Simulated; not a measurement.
Computed with an electronic-structure code on PBE0-D4/def2-TZVP structures; ΔE is electronic, products minus reactants. CCSD(T)/CBS is the MP2 limit (def2-TZVPP, def2-QZVPP) plus CCSD(T) − MP2 in def2-TZVPP, frozen cores. This one scheme is used for every species. DFT in def2-TZVPP. Each species was taken in one conformer, which may not be the lowest.

Consider the ligand exchange at the Si–C bond: `BC[SiH](O)F` + `CBO` → `CBO[SiH](O)F` + `BC`.

```csv
level,ΔE (kJ/mol)
ωB97X-V,-89.8
B2PLYP,-95.0
MP2/def2-QZVPP,-91.5
MP2/CBS(def2),-91.0
```

Problem. What does CCSD(T)/CBS give? (Best estimate.)

Solution. Computed: -91.5 kJ/mol. The listed levels differ from it by 1.7, -3.5, 0.0, 0.5 kJ/mol.

Largest T1 diagnostic among the species: 0.012.

From PBE to PBE0 (25 % exact exchange), in def2-TZVPP and without D4, ΔE moves by −6.8 kJ/mol. In def2-TZVPP, CCSD(T) changes the Hartree–Fock value by +25.9 kJ/mol (the triples alone add +3.8 kJ/mol) and MP2 changes it by +26.4 kJ/mol.

CCSD(T)/CBS has its own doubt, a few kJ/mol and more with outer-core shells, so smaller differences from it don't rank the levels.

Wall-clock times of runs on species here (7 to 12 atoms): PBE0-D4/def2-TZVPP single point (4 runs), 1.2 to 2.7 s each; CCSD(T)/def2-TZVPP single point (4 runs), 7 s to 2.5 min each. They ran on 2 to 4 threads of AMD EPYC 9R45 or Arm Neoverse V1 (where recorded). Some hosts were shared with other jobs. The program was a development build.
